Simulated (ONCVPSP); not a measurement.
## Co ONCV: all-electron and pseudo phase curves

cobalt, optimised norm-conserving Vanderbilt (ONCV), made with ONCVPSP 4.0.1 (PW91, scalar-relativistic). Core [Ne] 3s2, reference 3p6 3d7 4s1.75 4p0.25. Waves: 4s: rc 2.30 bohr, ncon 4, nbas 7, qcut 3.3 1/bohr, 1 projector; 3p+4p: rc 1.10 bohr, ncon 4, nbas 7, qcut 11.5 1/bohr, 2 projectors; 3d: rc 1.65 bohr, ncon 3, nbas 7, qcut 7.8 1/bohr, 2 projectors, debl 3.8 Ha; f scattering state at 0.15 Ha: rc 1.85 bohr, ncon 4, nbas 8, qcut 6.9 1/bohr, 2 projectors, debl 2.5 Ha. Local part: polynomial inside 1.05 bohr (lpopt 5, dvloc0 1 Ha). Core correction: none.

The phase is arctan(r·R′/R) of the radial function R(r), unwrapped; energies in Ha, scanned from -4 to 5 Ha. A pole is an energy at which the radial function vanishes at the test radius. The pseudo phase is shifted by a multiple of π to meet the all-electron one at the reference energy, and phase errors are pseudo minus all-electron; the curves can meet again beyond the range given. Levels narrower than the energy grid can be missing from the lists of poles. n/a: not evaluated, since a narrow level or a reset projector energy made the automatic matching unsafe.

```json
{"channel": "s", "radius (bohr)": "2.33", "reference energy (Ha)": "-0.22", "poles, all-electron": "-3.77, 1.09", "poles, pseudo": "1.01, 4.38", "unbroken range about the reference energy with phases within 0.05 rad": "n/a", "phase error 1 Ha above the reference energy (rad)": "n/a"}
{"channel": "p", "radius (bohr)": "1.12", "reference energy (Ha)": "-0.06", "poles, all-electron": "-0.68", "poles, pseudo": "-0.68", "unbroken range about the reference energy with phases within 0.05 rad": "the whole range", "phase error 1 Ha above the reference energy (rad)": "+0.000"}
{"channel": "d", "radius (bohr)": "1.68", "reference energy (Ha)": "-0.32", "poles, all-electron": "0.04", "poles, pseudo": "0.04", "unbroken range about the reference energy with phases within 0.05 rad": "the whole range", "phase error 1 Ha above the reference energy (rad)": "+0.005"}
{"channel": "f", "radius (bohr)": "1.88", "reference energy (Ha)": "0.15", "poles, all-electron": "4.26", "poles, pseudo": "4.26", "unbroken range about the reference energy with phases within 0.05 rad": "the whole range", "phase error 1 Ha above the reference energy (rad)": "+0.000"}
```

Note: ghosts flagged at negative energy: s at -94.3 eV; no localised positive-energy state flagged. A true bound ghost makes a file unfit for plane-wave use.

Phases in the f channel:

| E (Ha) | all-electron | pseudo |
| --- | --- | --- |
| -3.98 | 1.372 | 1.372 |
| -3.50 | 1.360 | 1.360 |
| -3.02 | 1.346 | 1.346 |
| -2.54 | 1.330 | 1.330 |
| -2.06 | 1.309 | 1.309 |
| -1.58 | 1.283 | 1.283 |
| -1.10 | 1.248 | 1.248 |
| -0.62 | 1.201 | 1.201 |
| -0.14 | 1.130 | 1.130 |
| 0.34 | 1.015 | 1.015 |
| 0.82 | 0.799 | 0.799 |
| 1.30 | 0.329 | 0.329 |
| 1.78 | -0.464 | -0.464 |
| 2.26 | -1.012 | -1.012 |
| 2.74 | -1.267 | -1.267 |
| 3.22 | -1.403 | -1.403 |
| 3.70 | -1.492 | -1.492 |
| 4.18 | -1.560 | -1.560 |
| 4.66 | -1.623 | -1.623 |

The ONCVPSP run behind this took 4.7 s of wall time on one thread (processor not recorded).
